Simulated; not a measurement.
CH7AlFGaSi2 (`C[Si]1([SiH2]F)[AlH][GaH]1`), 13 atoms. The species carries charge 0 and has multiplicity 1. Correlated methods include outer-core shells of Ga, which these sets cover unevenly. Scalar relativity is left out up to krypton. Hardware: A = 2 threads of an AMD EPYC 7R13 on a shared host and a share of an NVIDIA H100 80 GB; B = 2 threads of an AMD EPYC 7R13 on a shared host. Correlated methods freeze the cores. Open-shell runs search over several starts.

Q: Give the basis size and wall time and peak host memory of each of these runs. RKS BHLYP-D4/def2-TZVPP energy [A]; RKS PBE0-D4/def2-TZVPP energy [A]; UKS PBE-D4/def2-TZVPP energy of the cation [A]; UKS B2PLYP (frozen core)/def2-TZVPP energy of the cation [A]; UKS ωB97X-V/def2-TZVPP energy of the cation [A]; RKS ωB97M-V/def2-SVP energy [B]; direct RPA on PBE orbitals/def2-TZVPP energy [A]; UKS B3LYP-D4/def2-TZVPP energy of the cation [A]; UKS r2SCAN-D4/def2-TZVPP energy of the cation [A]; RHF-CCSD(T)/def2-SVP energy [A]; RKS PBE0-D4/def2-QZVPP energy [A]; RHF-MP2/def2-QZVPP energy [A]. (Best estimate.)

A: The calculation gave: Other jobs shared the machine, so times are rough.

```csv
level,job,functions,wall time,peak host memory (GiB)
RHF-CCSD(T)/def2-SVP,energy [A],149,2 s,0.79
RKS PBE0-D4/def2-TZVPP,energy [A],334,2.4 s,0.87
RKS BHLYP-D4/def2-TZVPP,energy [A],334,3.7 s,0.87
UKS B3LYP-D4/def2-TZVPP,energy of the cation [A],334,3.8 s,0.95
UKS PBE-D4/def2-TZVPP,energy of the cation [A],334,4.4 s,0.92
UKS r2SCAN-D4/def2-TZVPP,energy of the cation [A],334,4.8 s,0.99
direct RPA on PBE orbitals/def2-TZVPP,energy [A],334,4.8 s,1.5
UKS B2PLYP (frozen core)/def2-TZVPP,energy of the cation [A],334,5.5 s,1.5
RHF-MP2/def2-QZVPP,energy [A],623,7.5 s,1.2
UKS ωB97X-V/def2-TZVPP,energy of the cation [A],334,7.5 s,1.2
RKS PBE0-D4/def2-QZVPP,energy [A],623,7.5 s,1.2
RKS ωB97M-V/def2-SVP,energy [B],149,16 s,0.7
```

B3LYP here is the variant with VWN-RPA as its local correlation; programs differ in this.
